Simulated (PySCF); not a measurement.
The PySCF input:
```python
from pyscf import gto, scf, dft

mol = gto.M(
    atom='''
C    -0.00613316    1.08295583    0.05853653
C     0.00685792   -1.08220991    0.07093756
C    -1.08294605   -0.00683358   -0.05863980
C     1.08222129    0.00608767   -0.07083428
H    -0.01505399    1.84231484   -0.72076860
H    -0.00362364    1.57729882    1.02791527
H     0.00710304   -1.85049784   -0.69961794
H     0.01523239   -1.56535126    1.04591487
H    -1.84243222   -0.00692746    0.72059245
H    -1.57713057   -0.01535111   -1.02806518
H     1.85038317    0.01511046    0.69979409
H     1.56552182    0.00340356   -1.04576496
''',
    basis='3-21g',
    verbose=4,
)

mf = dft.RKS(mol)
mf.xc = 'm06l'
mf.kernel()
```

**Question.** Predict the HOMO energy from M06L/3-21G (PySCF).

**Answer.** -7.35 eV

**Question.** What is the computed HOMO-LUMO gap (M06L/3-21G)?

**Answer.** 10.01 eV

**Question.** What is the computed number of basis functions (M06L/3-21G)?

**Answer.** 52

**Question.** Predict the dipole moment from M06L/3-21G.

**Answer.** 0.00 D

**Question.** Predict the total energy from M06L/3-21G.

**Answer.** -156.3435 Eh

**Question.** Give the nuclear repulsion energy at the level M06L/3-21G.

**Answer.** 127.6179 Eh
